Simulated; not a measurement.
Results of a calculation; reference values are marked as such.
Bi76+, 7 electrons, occupied as [He] 2s2 2p2.75 3p0.25 (fractional occupations, a model configuration). Level of theory: scalar-relativistic Kohn-Sham, PBE, spin-polarised, spherical densities, finite nucleus; open shells are filled with parallel spins first (spin-orbit coupling, left out, can overturn this in heavy ions); Fermi nuclear charge, rms radius 5.5211 fm (a radial shooting solver on a logarithmic mesh with Libxc functionals).

Normalised radial functions P(r) = r R(r), r in bohr:

r	2s down	2p down
0.001952	1.4076	0.0842
0.002688	1.6856	0.1416
0.003701	1.9562	0.2366
0.005097	2.1666	0.3918
0.007019	2.2307	0.6387
0.009666	2.0269	1.0164
0.01331	1.4165	1.5607
0.01833	0.3043	2.2760
0.02525	-1.2472	3.0854
0.03449	-2.8500	3.7636
0.0475	-3.9613	4.0173
0.06541	-3.9269	3.5333
0.09007	-2.7512	2.3801
0.124	-1.2616	1.1109
0.1708	-0.3319	0.3125
0.2352	-0.0413	0.0437
0.324	-0.0019	0.0023
0.4461	0.0000	0.0000

2s down: eigenvalue -24034 eV, 1 radial node at r = 0.0196 bohr, <r> = 0.0648 bohr, 90 % of the charge inside 0.100 bohr. 2p down (empty): eigenvalue -21796 eV, 0 radial nodes, <r> = 0.0585 bohr, 90 % of the charge inside 0.0949 bohr.

Cost: the calculation behind this took 0.18 s of wall time on one thread (processor not recorded).
